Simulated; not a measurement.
Relaxations of different proposals for one formula. [ZnH3]−. Multiplicity 1 throughout.

Method: frozen-core CCSD(T)/def2-TZVPD, restricted as run.

```csv
,start,first stationary point,final structure,point group,ΔE (kcal/mol)
A,"pyramidal, angles summing to 284°",minimum,"same bonds, trigonal planar",D3h,0.0
B,trigonal planar,minimum,"same bonds, trigonal planar",D3h,0.0
C,T-shaped,minimum,"same bonds, trigonal planar",D3h,0.0
```

ΔE is the electronic energy of the final structure above the lowest one found. Bonds are judged by distance (1.2 times the sum of covalent radii, 1.32 for bridging hydrogen, 1.5 where pieces are held stiffly; atoms across a flat four-ring of two O, N, S or halogen bridges, and doubly bridged s-block atoms, are not joined). An optimiser finds the nearest stationary point, so a lower structure may exist.
Frozen core orbitals: 5, fewer than the noble-gas cores hold.
